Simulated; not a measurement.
Species: BiF3 (charge 0, triplet). 
Coordinates optimised at B3LYP-D3(BJ)/def2-TZVP:
```
Bi
F 1 2.0753
F 1 2.0753 2 120.00
F 1 2.0753 2 120.00 3 180.00
```
Charge 0, spin multiplicity 3.

Computed values are from the program. Correlated levels leave the core frozen; radicals and triplets are spin-unrestricted; no spin-orbit term is included. Frozen are the shells of the preceding noble gas and the d and f shells that filled before the atom's block. Elements after Kr use the def2 effective core potentials (scalar-relativistic). CBS(X,Y): correlation extrapolated as X^-3; Hartree-Fock from the larger set. The bracket is a focal-point correction in the basis named.

```yaml
atomisation energy De: 204.5 kcal/mol at RI-MP2/CBS(def2-TZVPP,def2-QZVPP)+[CCSD(T)-MP2]/def2-TZVPP
total_energy: -512.9954 Eh at RI-MP2/CBS(def2-TZVPP,def2-QZVPP)+[CCSD(T)-MP2]/def2-TZVPP
dipole_moment: 0.00 D at CCSD(T)/def2-SVPD
zero_point_energy: 2.3 kcal/mol at B3LYP-D3(BJ)/def2-TZVP, harmonic
highest_harmonic_wavenumber: 467 cm⁻¹ at B3LYP-D3(BJ)/def2-TZVP
T1 diagnostic: 0.022 at CCSD/def2-TZVPP
```
